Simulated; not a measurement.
Al(NCMe)H3 (C₂H₆AlN). The state is a singlet with charge 0. Geometry r2SCAN-D4/def2-SVP.

```xyz
10

Al   -0.237    0.623   -2.308
N    -0.046    0.096   -0.367
C     0.072   -0.203    0.745
C     0.220   -0.575    2.133
H    -0.616   -1.222    2.438
H     0.226    0.327    2.763
H     1.166   -1.119    2.274
H     1.103    1.487   -2.474
H    -1.625    1.423   -2.229
H    -0.263   -0.835   -2.976
```

B3LYP takes the VWN-RPA correlation. HSE06 is defined as in plane-wave codes, on full-range PBE exchange.

(1) Estimate the orbital energies around the gap (eV) with r2SCANh-D4/def2-TZVP, B3LYP-D4/6-31G, PBE0-D4/def2-SVP, r2SCAN0-D4/def2-TZVP, HSE06-D4/def2-TZVP.

Answers

(1) 
```json
{"orbital": "HOMO−13", "r2SCANh-D4/def2-TZVP": "-70.96", "B3LYP-D4/6-31G": "-72.05", "PBE0-D4/def2-SVP": "-72.34", "r2SCAN0-D4/def2-TZVP": "-73.50", "HSE06-D4/def2-TZVP": "-71.74"}
{"orbital": "HOMO−12", "r2SCANh-D4/def2-TZVP": "-70.79", "B3LYP-D4/6-31G": "-71.92", "PBE0-D4/def2-SVP": "-72.18", "r2SCAN0-D4/def2-TZVP": "-73.35", "HSE06-D4/def2-TZVP": "-71.58"}
{"orbital": "HOMO−11", "r2SCANh-D4/def2-TZVP": "-70.79", "B3LYP-D4/6-31G": "-71.92", "PBE0-D4/def2-SVP": "-72.18", "r2SCAN0-D4/def2-TZVP": "-73.35", "HSE06-D4/def2-TZVP": "-71.58"}
{"orbital": "HOMO−10", "r2SCANh-D4/def2-TZVP": "-26.69", "B3LYP-D4/6-31G": "-27.32", "PBE0-D4/def2-SVP": "-27.19", "r2SCAN0-D4/def2-TZVP": "-28.21", "HSE06-D4/def2-TZVP": "-26.96"}
{"orbital": "HOMO−9", "r2SCANh-D4/def2-TZVP": "-22.51", "B3LYP-D4/6-31G": "-22.62", "PBE0-D4/def2-SVP": "-22.99", "r2SCAN0-D4/def2-TZVP": "-23.81", "HSE06-D4/def2-TZVP": "-22.71"}
{"orbital": "HOMO−8", "r2SCANh-D4/def2-TZVP": "-15.50", "B3LYP-D4/6-31G": "-15.65", "PBE0-D4/def2-SVP": "-16.00", "r2SCAN0-D4/def2-TZVP": "-16.52", "HSE06-D4/def2-TZVP": "-15.68"}
{"orbital": "HOMO−7", "r2SCANh-D4/def2-TZVP": "-13.67", "B3LYP-D4/6-31G": "-14.00", "PBE0-D4/def2-SVP": "-14.38", "r2SCAN0-D4/def2-TZVP": "-14.66", "HSE06-D4/def2-TZVP": "-13.91"}
{"orbital": "HOMO−6", "r2SCANh-D4/def2-TZVP": "-13.67", "B3LYP-D4/6-31G": "-13.95", "PBE0-D4/def2-SVP": "-14.28", "r2SCAN0-D4/def2-TZVP": "-14.59", "HSE06-D4/def2-TZVP": "-13.85"}
{"orbital": "HOMO−5", "r2SCANh-D4/def2-TZVP": "-13.62", "B3LYP-D4/6-31G": "-13.95", "PBE0-D4/def2-SVP": "-14.28", "r2SCAN0-D4/def2-TZVP": "-14.59", "HSE06-D4/def2-TZVP": "-13.85"}
{"orbital": "HOMO−4", "r2SCANh-D4/def2-TZVP": "-10.72", "B3LYP-D4/6-31G": "-11.06", "PBE0-D4/def2-SVP": "-11.37", "r2SCAN0-D4/def2-TZVP": "-11.53", "HSE06-D4/def2-TZVP": "-10.89"}
{"orbital": "HOMO−3", "r2SCANh-D4/def2-TZVP": "-10.72", "B3LYP-D4/6-31G": "-11.06", "PBE0-D4/def2-SVP": "-11.37", "r2SCAN0-D4/def2-TZVP": "-11.53", "HSE06-D4/def2-TZVP": "-10.89"}
{"orbital": "HOMO−2", "r2SCANh-D4/def2-TZVP": "-8.99", "B3LYP-D4/6-31G": "-9.40", "PBE0-D4/def2-SVP": "-9.51", "r2SCAN0-D4/def2-TZVP": "-9.78", "HSE06-D4/def2-TZVP": "-9.16"}
{"orbital": "HOMO−1", "r2SCANh-D4/def2-TZVP": "-6.65", "B3LYP-D4/6-31G": "-6.96", "PBE0-D4/def2-SVP": "-7.10", "r2SCAN0-D4/def2-TZVP": "-7.32", "HSE06-D4/def2-TZVP": "-6.74"}
{"orbital": "HOMO", "r2SCANh-D4/def2-TZVP": "-6.65", "B3LYP-D4/6-31G": "-6.96", "PBE0-D4/def2-SVP": "-7.10", "r2SCAN0-D4/def2-TZVP": "-7.32", "HSE06-D4/def2-TZVP": "-6.74"}
{"orbital": "LUMO", "r2SCANh-D4/def2-TZVP": "-1.39", "B3LYP-D4/6-31G": "-0.95", "PBE0-D4/def2-SVP": "-0.89", "r2SCAN0-D4/def2-TZVP": "-0.82", "HSE06-D4/def2-TZVP": "-1.33"}
{"orbital": "LUMO+1", "r2SCANh-D4/def2-TZVP": "-1.39", "B3LYP-D4/6-31G": "-0.95", "PBE0-D4/def2-SVP": "-0.89", "r2SCAN0-D4/def2-TZVP": "-0.82", "HSE06-D4/def2-TZVP": "-1.33"}
{"orbital": "LUMO+2", "r2SCANh-D4/def2-TZVP": "0.25", "B3LYP-D4/6-31G": "0.68", "PBE0-D4/def2-SVP": "0.60", "r2SCAN0-D4/def2-TZVP": "0.54", "HSE06-D4/def2-TZVP": "-0.35"}
{"orbital": "LUMO+3", "r2SCANh-D4/def2-TZVP": "1.26", "B3LYP-D4/6-31G": "1.62", "PBE0-D4/def2-SVP": "1.52", "r2SCAN0-D4/def2-TZVP": "1.58", "HSE06-D4/def2-TZVP": "0.83"}
{"orbital": "LUMO+4", "r2SCANh-D4/def2-TZVP": "2.56", "B3LYP-D4/6-31G": "2.92", "PBE0-D4/def2-SVP": "2.73", "r2SCAN0-D4/def2-TZVP": "2.85", "HSE06-D4/def2-TZVP": "1.85"}
{"orbital": "LUMO+5", "r2SCANh-D4/def2-TZVP": "2.57", "B3LYP-D4/6-31G": "2.92", "PBE0-D4/def2-SVP": "2.73", "r2SCAN0-D4/def2-TZVP": "2.85", "HSE06-D4/def2-TZVP": "1.85"}
```

Cost: 5 timed runs behind this (inputs of 10 atoms) took 0.85 to 3.9 s of wall time each (median 2.4 s), on 4 threads of Arm Neoverse N1. Among them: B3LYP-D4/6-31G single point, 0.85 s; PBE0-D4/def2-SVP single point, 0.95 s; r2SCAN0-D4/def2-TZVP single point, 3.9 s; r2SCANh-D4/def2-TZVP single point, 3.9 s. Launch command: `dft run in.yaml --threads 4 --pin off --events-out ev --progress --plain --max-ram 3916MiB`. Each time covers all that its run computed. The hosts were shared with other jobs. The program was a development build.
